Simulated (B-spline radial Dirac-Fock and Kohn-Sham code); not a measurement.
These are calculated numbers from a radial finite-basis atomic code; the model is Dirac-Fock ΔSCF + Breit + QED. Free atoms and ions in their tabulated ground configurations, energies from the vacuum level.

Question: Order these levels by binding energy, lowest first.
A. Es⁶⁺ 4d3/2
B. Fm⁵⁺ 4f5/2
C. Fm 4d3/2
D. In²⁺ 3s
E. Ra⁷⁺ 4d5/2
F. Te³⁺ 3d5/2

Answer: F (614.8 eV), B (669.8 eV), E (700.0 eV), D (856.6 eV), C (1075.4 eV), A (1133.4 eV).

Question: Order these levels by binding energy, lowest first.
A. Ru²⁺ 3s
B. Ga³⁺ 2s
C. Hs 5s
D. Lv 5s
E. Se²⁺ 2p3/2
F. Xe⁵⁺ 3s

Answer: A (619.5 eV), C (668.4 eV), D (972.5 eV), F (1216.4 eV), B (1350.0 eV), E (1468.5 eV).

Question: Order these levels by binding energy, lowest first.
A. Md²⁺ 6p1/2
B. Co²⁺ 3p1/2
C. As⁴⁺ 3d5/2
D. Os⁵⁺ 5p1/2
E. Bk⁶⁺ 6s
F. Pm⁶⁺ 5s

Answer: A (58.02 eV), B (98.44 eV), C (101.8 eV), F (122.8 eV), D (129.9 eV), E (140.9 eV).

Question: Order these levels by binding energy, lowest first.
A. Mo⁶⁺ 3p1/2
B. Cm⁷⁺ 5p1/2
C. Er⁷⁺ 4d3/2
D. Sr³⁺ 3p1/2
E. Er 4s
F. Pt⁵⁺ 4p3/2

Answer: C (300.3 eV), D (323.4 eV), B (419.4 eV), E (457.3 eV), A (513.7 eV), F (605.8 eV).
